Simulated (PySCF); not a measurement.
C3H7BF2O. Atoms are numbered in the order given.

```xyz
14

C      2.2448    -0.7049     1.0212
O      1.3337    -0.2875     0.0397
C      0.0008    -0.1210     0.4810
C     -0.7167    -1.4479     0.7825
B     -0.7851     0.7216    -0.5954
F     -2.0669     1.0005    -0.3986
F     -0.2370     1.1825    -1.7002
H      2.0483    -1.7319     1.3849
H      3.2477    -0.6875     0.5705
H      2.2420    -0.0264     1.8991
H     -0.0135     0.4900     1.4149
H     -0.2419    -1.9891     1.6148
H     -1.7658    -1.2636     1.0592
H     -0.6989    -2.1037    -0.1024
```
Charge 0, spin multiplicity 1.

The structure is a stationary point at B3LYP-D3(BJ)/def2-SVP. The structure was generated by enumeration; whether it is a known compound was not checked. Other conformers were not sampled.

Method: PBE/def2-TZVP in PySCF.

Atomic charges (e):

```csv
atom,Löwdin,IAO,Mulliken,meta-Löwdin
C1,…,-0.22,-0.23,-0.14
O2,0.21,-0.37,-0.23,-0.36
C3,-0.31,-0.10,0.01,-0.02
C4,-0.28,-0.44,-0.38,-0.36
B5,-0.87,0.71,0.44,0.61
F6,0.36,-0.30,-0.21,-0.27
F7,0.38,-0.28,-0.18,-0.25
H8,…,0.12,0.11,0.10
H9,…,0.16,0.14,0.13
H10,…,0.12,0.10,0.09
H11,…,0.13,0.06,0.11
H12,…,0.15,0.12,0.12
H13,…,0.16,0.13,0.13
H14,…,0.15,0.12,0.12
```

Some entries are withheld; supply them. (The exact figures need the calculation; the answer reports its results.)


- C1, Löwdin: -0.38
- H8, Löwdin: 0.10
- H9, Löwdin: 0.12
- H10, Löwdin: 0.10
- H11, Löwdin: 0.17
- H12, Löwdin: 0.12
- H13, Löwdin: 0.14
- H14, Löwdin: 0.13

Give the Mayer and Wiberg (Löwdin basis) orders of the bonds. (Estimate from the structure and the level; the computed values follow.)


| bond | Mayer | Wiberg |
|---|---|---|
| C1–O2 | 1.02 | 1.54 |
| O2–C3 | 0.99 | 1.42 |
| C3–C4 | 0.96 | 1.21 |
| C3–B5 | 0.98 | 1.13 |
| B5–F6 | 1.24 | 2.10 |
| B5–F7 | 1.30 | 2.14 |
| C1–H8 | 0.96 | 0.93 |
| C1–H9 | 0.97 | 0.93 |
| C1–H10 | 0.96 | 0.93 |
| C3–H11 | 0.90 | 0.76 |
| C4–H12 | 0.96 | 0.90 |
| C4–H13 | 0.95 | 0.89 |
| C4–H14 | 0.96 | 0.90 |
